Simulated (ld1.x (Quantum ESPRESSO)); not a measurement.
Building the ultrasoft potential for indium (In) (BP86, scalar-relativistic).

- Element: In (Z = 49)
- Generator: ld1.x (Quantum ESPRESSO) 7.5
- Type: ultrasoft
- Functional: BP86
- Relativity: scalar-relativistic
- Frozen core: [Kr] 4d10
- Valence charge: 3
- Reference configuration: 5s2 5p1
- Partial waves: 5s (bound): rcut 1.65, rcutus 2.05 bohr; 5s channel at 3.05 Ry: rcut 1.65, rcutus 2.05 bohr; 5p (bound): rcut 2.05, rcutus 2.35 bohr; 5p channel at 2.25 Ry: rcut 2.05, rcutus 2.35 bohr
- Local potential: all-electron potential smoothed inside 1.95 bohr (lloc = -1)
- Core correction: a·sin(br)/r model core, default radius (core density twice the valence density)
- Augmentation charge: PSQ, inside the norm-conserving radii

(1) Is a potential produced?

Answers

(1) No. ld1.x (Quantum ESPRESSO) 7.5 stopped with "chargeps: negative rho": the spherical valence density built from the smooth waves and the augmentation charge turned negative at some radius.

Timing: the run behind this lasted 0.66 s of wall time on one thread (processor not recorded).
